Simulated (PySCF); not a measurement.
Al2(mu-H)2(H)4 (Al₂H₆), SMILES [AlH3].[AlH3] (of the two monomers; the molecule is their bridged dimer), neutral, multiplicity 1. Atoms are numbered in the order given.

```xyz
8

Al     0.0000     0.0000     1.3033
Al     0.0000     0.0000    -1.3033
H      1.1447     0.0000     0.0000
H      0.0000    -1.4110     1.9938
H      0.0000     1.4110     1.9938
H     -1.1447     0.0000     0.0000
H      0.0000    -1.4110    -1.9938
H      0.0000     1.4110    -1.9938
```
Charge 0, spin multiplicity 1.

Geometry optimised at B3LYP-D3(BJ)/def2-TZVP. The isomer is the one that the SMILES or the coordinates give; other isomers of the formula were not compared.

These are TDA-PBE0/def2-SVPD (PySCF 2.14.0) values and carry that method's errors.

Vertical excitations.  State labels are in the subgroup D2h.

Question: Give excitation energies, oscillator strengths and character. (Estimate from the structure and the level; the computed values follow.)

Answer: 
```json
[
 {"state": "S1", "symmetry": "B1g", "energy (eV)": "6.21", "λ (nm)": "200", "f": "0.000", "main pairs": "HOMO→LUMO 98 %"},
 {"state": "S2", "symmetry": "Au", "energy (eV)": "6.60", "λ (nm)": "188", "f": "0.000", "main pairs": "HOMO−1→LUMO 97 %"},
 {"state": "S3", "symmetry": "B2g", "energy (eV)": "6.88", "λ (nm)": "180", "f": "0.000", "main pairs": "HOMO−2→LUMO 98 %"},
 {"state": "S4", "symmetry": "B3g", "energy (eV)": "7.62", "λ (nm)": "163", "f": "0.000", "main pairs": "HOMO→LUMO+1 94 %"},
 {"state": "S5", "symmetry": "B1u", "energy (eV)": "7.76", "λ (nm)": "160", "f": "0.029", "main pairs": "HOMO−3→LUMO 80 %, HOMO→LUMO+3 17 %"},
 {"state": "S6", "symmetry": "B2u", "energy (eV)": "7.78", "λ (nm)": "159", "f": "0.083", "main pairs": "HOMO→LUMO+2 82 %, HOMO−1→LUMO+1 13 %"},
 {"state": "S7", "symmetry": "B1u", "energy (eV)": "7.93", "λ (nm)": "156", "f": "0.117", "main pairs": "HOMO→LUMO+3 63 %, HOMO−2→LUMO+2 25 %"},
 {"state": "S8", "symmetry": "B2u", "energy (eV)": "7.99", "λ (nm)": "155", "f": "0.027", "main pairs": "HOMO−1→LUMO+1 55 %, HOMO−2→LUMO+3 30 %, HOMO→LUMO+2 11 %"},
 {"state": "S9", "symmetry": "B3g", "energy (eV)": "8.00", "λ (nm)": "155", "f": "0.000", "main pairs": "HOMO→LUMO+4 93 %"},
 {"state": "S10", "symmetry": "B3g", "energy (eV)": "8.21", "λ (nm)": "151", "f": "0.000", "main pairs": "HOMO−1→LUMO+2 88 %"},
 {"state": "T1", "symmetry": "B1g", "energy (eV)": "5.79", "λ (nm)": "214", "f": "0", "main pairs": "HOMO→LUMO 94 %"},
 {"state": "T2", "symmetry": "Au", "energy (eV)": "6.14", "λ (nm)": "202", "f": "0", "main pairs": "HOMO−1→LUMO 90 %"},
 {"state": "T3", "symmetry": "B2g", "energy (eV)": "6.39", "λ (nm)": "194", "f": "0", "main pairs": "HOMO−2→LUMO 94 %"},
 {"state": "T4", "symmetry": "B1u", "energy (eV)": "6.72", "λ (nm)": "184", "f": "0", "main pairs": "HOMO−3→LUMO 95 %"}
]
```
Triplets are in the Tamm–Dancoff approximation.
